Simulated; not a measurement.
Consider the homolysis of the H–Si bond: `C#C[SiH](F)F` → H• + `C#C[Si](F)F`•.

Computed with an electronic-structure code on PBE0-D4/def2-TZVP structures; ΔE is electronic, products minus reactants. CCSD(T)/CBS is the MP2 limit (def2-TZVPP, def2-QZVPP) plus CCSD(T) − MP2 in def2-TZVPP, frozen cores. This one scheme is used for every species, atoms too. Functionals use def2-TZVPP. No spin–orbit coupling; open shells (•) take unrestricted orbitals.

`C#C[SiH](F)F`:

Cartesian coordinates in Å:
```
C 1.317 1.451 -0.216
C 0.523 0.555 -0.079
Si -0.724 -0.741 0.101
F -0.311 -1.985 -0.785
F -0.760 -1.220 1.608
H 2.025 2.240 -0.335
H -2.069 -0.301 -0.293
```

`C#C[Si](F)F`•:

Cartesian coordinates in Å:
```
C -0.037 -1.448 -0.959
C 0.034 -0.473 -0.251
Si 0.315 0.844 0.956
F -1.063 1.242 1.637
F 0.864 2.135 0.213
H -0.113 -2.300 -1.596
```

CCSD(T)/CBS gives +4.51 eV.

Task: Another level gave +4.36 eV. Which?
A. MP2/def2-TZVPP
B. SCS-MP2/def2-TZVPP
C. r2SCAN-D4/def2-TZVPP
D. B97M-V/def2-TZVPP

Result: A. MP2/def2-TZVPP 4.36, B97M-V 4.40, SCS-MP2/def2-TZVPP 4.50, r2SCAN-D4 4.22 eV.

Largest T1 diagnostic among the species: 0.017.

From BLYP to BHLYP (50 % exact exchange), in def2-TZVPP and without D4, ΔE moves by +0.20 eV. Leaving LDA and LC-ωPBE aside and taking each functional with its dispersion term where it has one, the values, not all of them listed here, spread over 0.40 eV, from revPBE-D4 to ωB97M-V. LDA lies +0.42 eV from PBE without D4, its usual overbinding.

CCSD(T)/CBS has its own doubt, a few kJ/mol and more with outer-core shells, so smaller differences from it don't rank the levels.

Wall-clock times of runs on species here (6 to 7 atoms): revPBE-D4/def2-TZVPP single point (2 runs), 1.9 to 2 s each; r2SCAN-D4/def2-TZVPP single point (2 runs), 4.7 to 4.9 s each; MP2/def2-QZVPP single point (2 runs), 16 to 18 s each; CCSD(T)/def2-TZVPP single point (2 runs), 29 s to 2.4 min each. They ran on 2 to 4 threads of Arm Neoverse V1 (where recorded). Some hosts were shared, so the times are rough. The program was a development build.
